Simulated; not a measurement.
One change: `BOC(=C)[SiH3]` becomes `C=C([SiH3])BN`.

PBE0-D4/def2-TZVP geometries, multiplicity 1. Each molecule was computed in one conformer, which needn't be the lowest.

| property | `BOC(=C)[SiH3]` |
| --- | --- |
| LUMO energy (PBE0/def2-TZVPP) / eV | -0.96 |
| HOMO–LUMO gap (PBE/def2-TZVPP) / eV | 4.61 |
| HOMO energy (ωB97M-V/def2-TZVPP) / eV | -9.85 |
| HOMO–LUMO gap (B3LYP/def2-TZVPP) / eV | 6.23 |
| size of the dipole moment (B3LYP/def2-TZVPP) / D | 0.82 |
| size of the dipole moment (PBE/def2-TZVPP) / D | 0.86 |

(1) What does the change do to each property? (An estimate is asked.)

## Answers

(1) Computed: 
```json
{"property": "LUMO energy (PBE0/def2-TZVPP) / eV", "`C=C([SiH3])BN`": "-1.00", "shift": "-0.04"}
{"property": "HOMO–LUMO gap (PBE/def2-TZVPP) / eV", "`C=C([SiH3])BN`": "4.66", "shift": "0.05"}
{"property": "HOMO energy (ωB97M-V/def2-TZVPP) / eV", "`C=C([SiH3])BN`": "-9.96", "shift": "-0.11"}
{"property": "HOMO–LUMO gap (B3LYP/def2-TZVPP) / eV", "`C=C([SiH3])BN`": "6.32", "shift": "0.09"}
{"property": "size of the dipole moment (B3LYP/def2-TZVPP) / D", "`C=C([SiH3])BN`": "1.10", "shift": "0.28"}
{"property": "size of the dipole moment (PBE/def2-TZVPP) / D", "`C=C([SiH3])BN`": "1.22", "shift": "0.36"}
```

Dipoles are sizes alone; their direction can turn.

B3LYP here is the variant with VWN-RPA as its local correlation; programs differ in this.

Positive LUMOs are unbound, so they and the gaps depend on the basis.

Wall times of runs on species here (12 to 13 atoms): PBE0-D4/def2-TZVPP single point (2 runs), 2.8 to 3.3 s each; B97M-V/def2-TZVPP single point, 10 s; wB97M-V/def2-TZVPP single point (2 runs), 9 to 13 s each; PBE0-D4/def2-TZVP relaxation (2 runs), 23 to 30 s each; PBE0-D4/def2-TZVP vibrational analysis, 3.3 min. They ran on 4 threads of AMD EPYC 7B13 or Arm Neoverse V1. The hosts were shared, and the program was a development build.
